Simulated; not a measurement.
A set of 12 reactions (ligand exchange), with CCSD(T)/CBS values in kJ/mol:

| reaction | ΔE |
| --- | --- |
| `C=N[SiH](O)S` + HCl → `O[SiH](S)Cl` + `C=N` | -53.9 |
| `[CH3][Sn]([CH3])([Cl])[C]#N` + `CC(C)(C)N` → `CC(C)(C)[NH][Sn]([CH3])([CH3])[Cl]` + `C#N` | 14.6 |
| `OC(Cl)O[SiH3]` + `CC(C)N` → `CC(C)N[SiH3]` + `OC(O)Cl` | 42.7 |
| `[F][GeH]([F])[SiH3]` + HCl → `[F][GeH]([F])[Cl]` + SiH₄ | -58.7 |
| `CO[SiH2][SiH2]O` + `O=CO` → `O=CO[SiH2][SiH2]O` + CH₃OH | -8.2 |
| `[SiH3]NC[SiH2]Cl` + `C[SiH](N)Cl` → `C[SiH](Cl)N[SiH2]Cl` + `CN[SiH3]` | -75.5 |
| `C[SiH2][SiH2]C` + H₂Te → `C[SiH2][SiH2][TeH]` + CH₄ | -81.7 |
| `[NH2][GeH]1[CH2][O]1` + `C=N` → `C=[N][GeH]1[CH2][O]1` + NH₃ | 2.5 |
| `CBO[SiH2]C` + `C=N` → `C=N[SiH2]C` + `CBO` | 51.7 |
| `[BH2][GaH][O]C` + `[SiH3]S` → `BS[SiH3]` + `C[O][GaH2]` | -105.5 |
| `[SiH3][SiH2]C[SeH]` + `OCS` → `[SiH3]OCS` + `[SiH3]C[SeH]` | -83.8 |
| `BC[SiH2][SiH3]` + CH₃SH → `BC[SiH2]SC` + SiH₄ | -62.0 |

Isolated molecules relaxed with PBE0-D4/def2-TZVP; ΔE leaves out vibrations. CBS: MP2 limit from def2 TZ/QZ plus the TZ coupled-cluster correction, frozen cores. This one scheme is used for every species. DFT in def2-TZVPP. B3LYP here is the variant with VWN-RPA as its local correlation; programs differ in this. def2 core potentials past Kr. For Ga, Ge, Se, Sn, Te outer-core shells are correlated without core-valence functions, which leaves a few kJ/mol of doubt a bond. Scalar relativity is left out up to krypton. Each species was taken in one conformer, which may not be the lowest. Close contacts that the SMILES don't draw, and that count in the energies: S···B 2.10 Å in `BC[SiH2]SC`.

(1) Give the mean, mean absolute and largest difference (level minus CCSD(T)/CBS, kJ/mol) for: r2SCAN-D4, PBE0-D4, ωB97X-V, PBE, r2SCAN, PBE0, B3LYP, HF/def2-TZVPP, SCS-MP2/def2-TZVPP, CCSD/def2-TZVPP, CCSD(T)/def2-TZVPP, MP2/def2-QZVPP, MP2/CBS(def2), CCSD/CBS(def2). (An estimate is asked.)

The largest T1 diagnostic in the set is 0.016, for `O=CO` (customary mark 0.02).

CCSD(T)/CBS is a level of theory with its own doubt, and the functionals carry their triple-zeta basis error, so these figures describe this set and don't rank the functionals.

## Answers

(1) The program gave:
```
             level  mean  mean absolute  largest
         r2SCAN-D4  -0.6            3.5     -8.6
           PBE0-D4   0.9            4.9     16.6
           ωB97X-V   1.5            2.9      8.4
               PBE   3.3            7.6     18.9
            r2SCAN   0.0            3.9     11.2
              PBE0   3.1            6.0     20.3
             B3LYP   4.7            6.5     23.1
     HF/def2-TZVPP   6.0           15.3     45.0
SCS-MP2/def2-TZVPP  -1.2            4.7    -13.3
   CCSD/def2-TZVPP   2.7            4.5     10.3
CCSD(T)/def2-TZVPP   1.0            2.4      8.2
    MP2/def2-QZVPP  -4.4            4.9    -16.0
     MP2/CBS(def2)  -4.8            5.0    -17.1
    CCSD/CBS(def2)   1.7            2.5      8.1
```

Wall-clock times of runs on species here (2 to 25 atoms): PBE0-D4/def2-TZVPP single point (44 runs), 0.2 to 6.5 s each on 2 to 6 threads, plus one NVIDIA H100 GPU for 4 of the runs; r2SCAN-D4/def2-TZVPP single point (44 runs), 0.6 to 8.5 s each on 2 to 6 threads, plus one NVIDIA H100 GPU for 4 of the runs; CCSD(T)/def2-QZVPP single point (10 runs), 0.95 s to 8 min each on 2 to 4 threads; MP2/def2-QZVPP single point (34 runs), 3.3 to 42 s each on 2 to 6 threads, plus one NVIDIA H100 GPU for 4 of the runs; CCSD(T)/def2-TZVPP single point (44 runs), 0.25 s to 10 min each on 2 to 6 threads, plus one NVIDIA H100 GPU for 5 of the runs; PBE0-D4/def2-TZVP vibrational analysis (39 runs), 1.5 s to 5.1 min each on 2 to 4 threads, plus one NVIDIA H100 GPU for 2 of the runs. They ran on various AMD EPYC, Arm Neoverse and Intel Xeon processors (where recorded). Some hosts and some GPUs were shared with other jobs. The program was a development build.
